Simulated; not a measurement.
Reaction (ligand exchange at a Zn–O bond): `[SiH3][O][ZnH]` + CH₃SH → `C[S][ZnH]` + `O[SiH3]`

Program: an electronic-structure code. Geometries: PBE0-D4/def2-TZVP. ΔE: electronic, gas phase. CBS: MP2 limit from def2 TZ/QZ plus the TZ coupled-cluster correction, frozen cores. This one scheme is used for every species. DFT in def2-TZVPP. B3LYP here is the variant with VWN-RPA as its local correlation; programs differ in this. HSE06 is defined as in plane-wave codes. Scalar relativity is left out up to krypton.

| level | ΔE (kJ/mol) | difference from CCSD(T)/CBS |
| --- | --- | --- |
| PBE-D4 | -17.2 | -9.0 |
| r2SCAN-D4 | -11.0 | -2.8 |
| B97M-V | -7.3 | 0.9 |
| PBE0-D4 | -16.9 | -8.7 |
| HSE06-D4 | -17.1 | -8.9 |
| BHLYP-D4 | -6.8 | 1.4 |
| B2PLYP | -4.7 | 3.5 |
| r2SCAN | -11.0 | -2.8 |
| B3LYP | -7.7 | 0.5 |
| HSE06 | -16.9 | -8.7 |
| BHLYP | -6.0 | 2.2 |
| CCSD/def2-SVP | 14.9 | 23.1 |
| CCSD(T)/def2-SVP | 14.1 | 22.3 |
| SCS-MP2/def2-QZVPP | -2.0 | 6.2 |
| MP2/CBS(def2) | -10.0 | -1.8 |
| CCSD/CBS(def2) | -6.7 | 1.5 |
| CCSD(T)/CBS | -8.2 | 0 |

Largest T1 diagnostic among the species: 0.016.

At CCSD(T), def2-SVP lies +22.3 kJ/mol from the extrapolated value and def2-TZVPP +5.7 kJ/mol. Leaving LDA and LC-ωPBE aside and taking each functional with its dispersion term where it has one, the values, not all of them listed here, spread over 14.5 kJ/mol, from revPBE-D4 to CAM-B3LYP-D4.

Wall-clock times of runs on species here (6 to 7 atoms): CCSD(T)/def2-SVP single point (2 runs), 0.2 to 0.4 s each; PBE0-D4/def2-TZVP vibrational analysis (4 runs), 7.5 to 43 s each. They ran on 2 to 4 threads of Arm Neoverse V2 or Intel Xeon 6975P-C (where recorded). Some hosts were shared, so the times are rough. The program was a development build.
